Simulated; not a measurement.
Neutral tennessine, configuration [Rn] 5f14 6d10 7s2 7p4 7d1 (a chosen configuration; the ground configuration is not known). Method: Dirac Kohn-Sham, LDA (Slater exchange, Perdew-Zunger correlation), spin-unpolarised, spherical densities, finite nucleus; open shells are shared between the two j in proportion to 2j + 1; Fermi nuclear charge, rms radius 6.13 fm (estimated from 0.836 A^(1/3) + 0.57 fm); computed with a radial shooting solver on a logarithmic mesh with Libxc functionals.

Spin-orbit splittings of the eigenvalues, e(l+1/2) - e(l-1/2), with zeta = 2 splitting/(2l+1) and mean radii in bohr:

shell  occ.  splitting (eV)  zeta (eV)  <r> j=l-1/2  <r> j=l+1/2
2p        6           14010       9340      0.02802      0.04238
3p        6            3414       2276      0.09032       0.1159
3d       10           547.6      219.1      0.09852       0.1053
4p        6           987.6      658.4       0.2061       0.2523
4d       10           151.0      60.38       0.2431       0.2550
4f       14           45.08      12.88       0.2337       0.2392
5p        6           293.4      195.6       0.4188       0.5072
5d       10           40.03      16.01       0.5307       0.5557
5f       14           9.166      2.619       0.6201       0.6346
6p        6           68.67      45.78       0.8667        1.080
6d       10           6.326      2.530        1.305        1.390
7p        4           8.484      5.656        2.156        2.944
7d        1          0.1126    0.04502        7.001        7.722

Run time: the calculation behind this took 0.31 s (wall time) on one thread (processor not recorded).
